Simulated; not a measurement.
**Nudged elastic band run: Si$_{16}$C**

Input:

```yaml
crystal:
  lattice:
    - [0.0, 5.43, 5.43]
    - [5.43, 0.0, 5.43]
    - [5.43, 5.43, 0.0]
  atoms:
    - { symbol: Si, position: [0.05207598, -0.002865, -0.07022057] }
    - { symbol: Si, position: [0.11532244, 0.11380456, 0.18064176] }
    - { symbol: Si, position: [-0.01348209, -0.02391784, 0.54258165] }
    - { symbol: Si, position: [0.15086927, 0.1435957, 0.56737012] }
    - { symbol: Si, position: [-0.04594357, 0.46995924, 0.00055496] }
    - { symbol: Si, position: [0.09325091, 0.6354466, 0.10077296] }
    - { symbol: Si, position: [-0.00691695, 0.51662259, 0.47657823] }
    - { symbol: Si, position: [0.11939159, 0.60731854, 0.63387054] }
    - { symbol: Si, position: [0.49772088, 0.02335055, 0.02257021] }
    - { symbol: Si, position: [0.65095749, 0.16575037, 0.13400253] }
    - { symbol: Si, position: [0.51671854, 0.00064863, 0.49878692] }
    - { symbol: Si, position: [0.61286741, 0.12812046, 0.64876599] }
    - { symbol: Si, position: [0.46422731, 0.53298643, 0.00446523] }
    - { symbol: Si, position: [0.59084523, 0.65233765, 0.13549528] }
    - { symbol: Si, position: [0.49234178, 0.50261166, 0.50805977] }
    - { symbol: Si, position: [0.61863821, 0.62804738, 0.63099736] }
    - { symbol: C, position: [0.91160027, 0.20494657, 0.05334605] }
magnetization:
  spin_polarized: true
basis:
  ecutwfc: 420.0
kpoints:
  mp_grid: { grid: [2, 2, 2] }
hamiltonian:
  xc: pbe
  pseudopotentials: { kind: paw, paw: { folder: soft_1 } }
scf:
  occupations: { method: fermi_dirac, width: 0.05 }
  lower_state_search: "off"
neb:
  images: 5
  f_tol: 0.03
  initial_path: idpp
  max_iterations: 48
  optimiser: fire
  final_atoms:
    - { symbol: Si, position: [-0.00608736, -0.00292931, 0.00304734] }
    - { symbol: Si, position: [0.14907793, 0.10842024, 0.11073519] }
    - { symbol: Si, position: [-0.00827918, 0.01764935, 0.48502975] }
    - { symbol: Si, position: [0.11660554, 0.1224197, 0.62837206] }
    - { symbol: Si, position: [0.05737055, 0.48165605, -0.01296205] }
    - { symbol: Si, position: [0.12613229, 0.62445695, 0.14134724] }
    - { symbol: Si, position: [-0.02329843, 0.49709515, 0.51510029] }
    - { symbol: Si, position: [0.08405711, 0.64866109, 0.62989704] }
    - { symbol: Si, position: [0.52493327, -0.0111837, -0.04611741] }
    - { symbol: Si, position: [0.6207137, 0.09065815, 0.12713743] }
    - { symbol: Si, position: [0.48911986, -0.02707875, 0.50396544] }
    - { symbol: Si, position: [0.62544971, 0.15558242, 0.54714504] }
    - { symbol: Si, position: [0.4904082, 0.45804401, 0.07566217] }
    - { symbol: Si, position: [0.69500649, 0.62846309, 0.10826581] }
    - { symbol: Si, position: [0.4464534, 0.51075517, 0.53311661] }
    - { symbol: Si, position: [0.60288812, 0.60149276, 0.66889301] }
    - { symbol: C, position: [0.5728858, 0.41912713, 0.29272804] }
  order_check: true
```

Launched with:

```bash
$ dft run input.yaml --threads 2 --pin off --max-ram 5120MiB --backend cpu --events-out ev --progress --plain --runs-dir out
```

Output, in part (warnings, iteration lines):

```
NEB end point (image 0): max|allowed force component| = 2.561e-2 eV/Å (the criterion of neb.relax_end_points is 1.000e-2)
NEB end point (image 6): max|allowed force component| = 1.186e-2 eV/Å (the criterion of neb.relax_end_points is 1.000e-2)
NEB iter   1: max|band force component| = 2.945e0 eV/Å  barrier→ = 2.4858 eV  barrier← = 2.4872 eV  Δτ_max = 0.0487 Å  (65 SCF iters)
NEB iter   2: max|band force component| = 2.398e0 eV/Å  barrier→ = 2.0749 eV  barrier← = 2.0763 eV  Δτ_max = 0.0861 Å  (35 SCF iters)
NEB iter   3: max|band force component| = 1.462e0 eV/Å  barrier→ = 1.5910 eV  barrier← = 1.5925 eV  Δτ_max = 0.1070 Å  (36 SCF iters)
NEB iter   4: max|band force component| = 1.816e0 eV/Å  barrier→ = 1.4031 eV  barrier← = 1.4046 eV  Δτ_max = 0.0069 Å  (37 SCF iters)
NEB iter   5: max|band force component| = 1.509e0 eV/Å  barrier→ = 1.3943 eV  barrier← = 1.3957 eV  Δτ_max = 0.0124 Å  (25 SCF iters)
NEB iter   6: max|band force component| = 1.008e0 eV/Å  barrier→ = 1.3783 eV  barrier← = 1.3797 eV  Δτ_max = 0.0158 Å  (28 SCF iters)
NEB iter   7: max|band force component| = 5.005e-1 eV/Å  barrier→ = 1.3582 eV  barrier← = 1.3596 eV  Δτ_max = 0.0166 Å  (31 SCF iters)
NEB iter   8: max|band force component| = 5.939e-1 eV/Å  barrier→ = 1.3373 eV  barrier← = 1.3388 eV  Δτ_max = 0.0176 Å  (32 SCF iters)
[... lines left out ...]
NEB iter  48: max|band force component| = 4.463e-1 eV/Å  barrier→ = 0.1612 eV  barrier← = 0.1626 eV  CI = image 1  Δτ_max = 0.0849 Å  (33 SCF iters)
Error: NEB band did not converge after 48 iterations: max|band force component| = 4.46e-1 eV/Å (threshold 3.0e-2); raise `neb.max_iterations` in a new run, which can start from the last band evaluated (`neb.initial_path`, with `crystal.atoms` and `neb.final_atoms` set to its first and last images), …
```

It did not converge within its limit. The band didn't meet its force threshold, so its energies are provisional: the largest band force was still 0.45 eV/Å, and over the last iterations the top moved between 0.16 and 0.31 eV. Neighbouring images lie up to 1.9 Å apart, so the band is torn or far too coarse. Inner images lie below an end point, which means an intermediate or an end that isn't the lowest structure nearby. Limits of this set-up: coarse k mesh.

Final band (atoms are numbered from 1 in the order of the input):

```tsv
image	path coordinate (Å)	energy (eV)	Si1–C17 (Å)	Si2–C17 (Å)	Si5–C17 (Å)
0	0.00	0.000	1.84	1.91	2.03
1	1.89	0.161	2.43	1.90	1.84
2	3.27	-0.019	3.30	2.54	1.86
3	4.62	0.155	3.43	3.36	1.87
4	6.07	-0.105	3.12	3.54	3.09
5	7.62	0.022	3.66	3.56	3.31
6	9.17	-0.001	3.93	3.72	3.39
```

Time of the run: 16 min on 2 threads of Arm Neoverse V1 (shared host), peak memory 1.3 GiB.
